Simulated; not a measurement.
Species: Pu3+. Configuration: [Rn] 5f5. Method: Dirac Kohn-Sham, PBE, spin-unpolarised, spherical densities, point nucleus; open shells are shared between the two j in proportion to 2j + 1; computed with a radial shooting solver on a logarithmic mesh with Libxc functionals.

Spin-orbit splittings of the eigenvalues, e(l+1/2) - e(l-1/2), with zeta = 2 splitting/(2l+1) and mean radii in bohr:

2p: occ. 6; splitting (eV) 4265; zeta (eV) 2843; <r> j=l-1/2 0.04412; <r> j=l+1/2 0.05464
3p: occ. 6; splitting (eV) 988.4; zeta (eV) 658.9; <r> j=l-1/2 0.1336; <r> j=l+1/2 0.1525
3d: occ. 10; splitting (eV) 197.9; zeta (eV) 79.17; <r> j=l-1/2 0.1313; <r> j=l+1/2 0.1369
4p: occ. 6; splitting (eV) 260.5; zeta (eV) 173.7; <r> j=l-1/2 0.3069; <r> j=l+1/2 0.3440
4d: occ. 10; splitting (eV) 47.54; zeta (eV) 19.01; <r> j=l-1/2 0.3398; <r> j=l+1/2 0.3508
4f: occ. 14; splitting (eV) 12.62; zeta (eV) 3.606; <r> j=l-1/2 0.3379; <r> j=l+1/2 0.3433
5p: occ. 6; splitting (eV) 63.30; zeta (eV) 42.20; <r> j=l-1/2 0.6638; <r> j=l+1/2 0.7430
5d: occ. 10; splitting (eV) 9.433; zeta (eV) 3.773; <r> j=l-1/2 0.8265; <r> j=l+1/2 0.8543
5f: occ. 5; splitting (eV) 1.137; zeta (eV) 0.3248; <r> j=l-1/2 1.280; <r> j=l+1/2 1.313
6p: occ. 6; splitting (eV) 10.63; zeta (eV) 7.086; <r> j=l-1/2 1.555; <r> j=l+1/2 1.776
6d: occ. 0; splitting (eV) 0.9074; zeta (eV) 0.3629; <r> j=l-1/2 2.425; <r> j=l+1/2 2.513

The calculation behind this took 0.23 s of wall time on one thread (processor not recorded).
